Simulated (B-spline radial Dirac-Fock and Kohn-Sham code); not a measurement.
# Es⁴⁺: non-radiative channels of the 4p1/2 vacancy

System: the Es⁴⁺ ion, configuration [Rn] 5f9, inside a Watson sphere of charge -4 and radius 2.4 Å (a model of the Madelung potential; inside it an electron's potential energy is raised by 24.0 eV).

Method: a relativistic independent-particle model: LDA orbitals of the hole state, radiative multipoles to third order, Auger rates from the Coulomb interaction with a continuum orbital, Dirac-Fock energies. Computed with a radial finite-basis atomic code. Kinetic energies are configuration averages from the vacuum level; the two-hole energies are estimated from single-hole states.

| transition | kinetic energy (eV) | width (meV) | share (%) |
| --- | --- | --- | --- |
| N2-N4N6 | 23.57 | 482 | 4.1 |
| N2-N4N7 | 36.77 | 1550 | 13.0 |
| N2-N5N6 | 83.69 | 936 | 7.9 |
| N2-N4O1 | 160.0 | 741 | 6.2 |
| N2-N4O2 | 242.6 | 616 | 5.2 |
| N2-N5O2 | 305.3 | 503 | 4.2 |
| N2-N4O3 | 333.9 | 661 | 5.6 |
| N2-N4O5 | 471.4 | 479 | 4.0 |
| N2-N6O2 | 711.3 | 427 | 3.6 |
| N2-N7O2 | 727.9 | 647 | 5.4 |

Coster-Kronig rates are the weakest part of this model and often come out 1.5 to 2.5 times too large. The listed channels hold 59 % of the non-radiative rate. Summed by principal shells, of 11.9 eV in all: NNO 58.9 %, NNN 29.4 %, NNP 6.5 %, NOO 4.5 %, NOP 0.8 %.
